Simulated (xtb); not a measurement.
The xtb input:
```
$ xtb mol.xyz --gfn 0 --uhf 1 --alpb chcl3 --json

# file mol.xyz
4

O     -1.03300099    -0.39412693    -0.00168439
C     -0.02709385     0.41048045    -0.01284311
O      1.15649400     0.25596664     0.00752085
H     -0.82538098    -1.35760035     0.03036691
```

### Question
What partial charges in atom order does GFN0-xTB with ALPB(chcl3) (xtb) give?

### Answer
O1 -0.51, C2 0.60, O3 -0.47, H4 0.38

### Question
Predict the total energy from GFN0-xTB with ALPB(chcl3).

### Answer
-9.137768 Ha. xtb reports a solvation free energy of 0 for this run despite the ALPB flag, so this total shouldn't be read as showing an effect of chloroform.
